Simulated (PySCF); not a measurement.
Intended: F$_{2}$Y, charge +1, singlet, geometry from GFN2-xTB (such geometries of metal compounds can be far from the true shape) (the multiplicity is a formal guess) (core potentials on Y), CAMB3LYP/def2-SVP (PySCF).

PySCF was given this input:
```python
from pyscf import gto, scf, dft

mol = gto.M(
    atom='''
Y     0.41674306    0.24807225
F    -1.25593416    0.46747881   -1.26336689
F    -0.54995243   -1.54245858    0.84283855
''',
    basis='def2-svp',
    ecp={'Y': 'def2-svp'},
    charge=1,
    verbose=4,
)

mf = dft.RKS(mol)
mf.xc = 'camb3lyp'
mf.kernel()
mf.analyze()
```

It wrote (shortened):

```
Traceback (most recent call last):
  File "input.py", line 3, in <module>
  File "site-packages/pyscf/gto/mole.py", line 119, in M
  File "site-packages/pyscf/gto/mole.py", line 2558, in build
  File "site-packages/pyscf/gto/mole.py", line 392, in format_atom
  File "site-packages/pyscf/gto/mole.py", line 4028, in from_zmatrix
ValueError: Zmatrix format error at L1 F    -1.25593416    0.46747881   -1.26336689
```

Q: Diagnose this run.

A: The z coordinate of atom 1 was lost. The program stops before any SCF cycle: `ValueError: Zmatrix format error at L1 F    -1.25593416    0.46747881   -1.26336689`. Mend: give three coordinates.
```diff
     atom='''
-Y     0.41674306    0.24807225
+Y     0.41674306    0.24807225    0.09704500
```
The mended run converges to -237.60408 Eh.
